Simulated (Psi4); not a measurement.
CH$_{2}$N (SMILES C#[NH+]), charge +1, singlet, geometry from GFN2-xTB.

Here is a job for Psi4.
```
memory 2 GB

molecule {
1 1
  C    -0.00000000   -0.00000000   -0.60033760
  N     0.00000000    0.00000000    0.53266898
  H    -0.00000000   -0.00000000   -1.67489223
  H     0.00000000    0.00000000    1.54823496
}

set basis def2-tzvp

energy('blyp')
print_variables()
```

Task: Estimate the number of basis functions that BLYP/def2-TZVP run with Psi4 1.11 returns for this input.

Result: 74

Task: Predict the total energy from BLYP/def2-TZVP.

Result: -93.7213 Eh

Task: What nuclear repulsion energy does BLYP/def2-TZVP give?

Result: 29.5385 Eh
